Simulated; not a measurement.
The numbers below are computed, except where a source is named.
Orbital eigenvalues (eV) of neutral seaborgium, [Rn] 5f14 6d4 7s2, at several levels of relativity; Dirac values are averaged over j with weights 2j + 1. Spin-unpolarised spherical Kohn-Sham, PBE, point nucleus unless stated (finite: rms radius 5.9666 fm), a radial shooting solver on a logarithmic mesh with Libxc functionals. A level marked "c x" has the speed of light scaled by that factor and shares open shells by 2j + 1; other Dirac levels either fill j = l - 1/2 first or share by 2j + 1.

shell  non-rel.  scalar-rel.  scalar-rel., finite nucleus  Dirac, low j first  change of magnitude, last against first (%)
4s      -1726.2      -2399.9                      -2388.3             -2383.8                                       +38.09
4p      -1561.9      -1755.0                      -1755.5             -1806.3                                       +15.65
4d      -1253.3      -1248.9                      -1249.3             -1241.2                                        -0.97
4f      -819.68      -757.51                      -757.83             -750.98                                        -8.38
5s      -393.77      -582.08                      -578.78             -576.92                                       +46.51
5p      -324.22      -371.88                      -372.05             -385.64                                       +18.95
5d      -199.08      -193.16                      -193.29             -190.78                                        -4.17
6s      -56.392      -91.231                      -90.543             -89.406                                       +58.54
5f      -44.517      -29.649                      -29.729             -27.993                                       -37.12
6p      -35.829      -40.272                      -40.328             -42.406                                       +18.36
6d      -6.3357      -3.6546                      -3.6831             -3.1831                                       -49.76
7s      -4.3443      -6.9019                      -6.8451             -6.5775                                       +51.41

Time and hardware: 4 timed runs behind this needed 0.15 to 0.23 s of wall time each, on one thread (processor not recorded).
